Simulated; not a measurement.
Reactions of `CCC(C)OC(C)(C)C`.

Calculated with an electronic-structure code (gas phase, PBE0-D4/def2-TZVP geometries, no zero-point term in ΔE). CCSD(T)/CBS is the MP2 limit (def2-TZVPP, def2-QZVPP) plus CCSD(T) − MP2 in def2-TZVPP, frozen cores. This one scheme is used for every species. DFT in def2-TZVPP. One conformer a species, not always the lowest.

```json
{"reaction": "`CCC(C)OC(C)(C)C` + `S=C1C[SiH2]1` → `CC1[SiH2]C1=S` + `CC(C)OC(C)(C)C`", "LDA (SPW92) (kJ/mol)": "-9"}
{"reaction": "`CCC(C)OC(C)(C)C` → `CCCCOCCCC`", "LDA (SPW92) (kJ/mol)": "47"}
{"reaction": "`CCC(C)OC(C)(C)C` + `O=CO` → `CC(C)(C)OC=O` + `CCC(C)O`", "LDA (SPW92) (kJ/mol)": "-2"}
{"reaction": "`CCC(C)OC(C)(C)C` + CH₄ → `CC(C)OC(C)(C)C` + ethane", "LDA (SPW92) (kJ/mol)": "12"}
```

(1) Give the CCSD(T)/CBS values in the same order. (Estimate.)

Largest T1 diagnostic: 0.017, for `S=C1C[SiH2]1`.

## Answers

(1) The calculation gave: -5, 42, -3, 10 kJ/mol.

Wall times of runs on species here: CCSD(T)/def2-QZVPP single point (3 runs), 4.8 s to 8 min each. They ran on 2 threads of AMD EPYC (where recorded). Some shared hosts; development build.
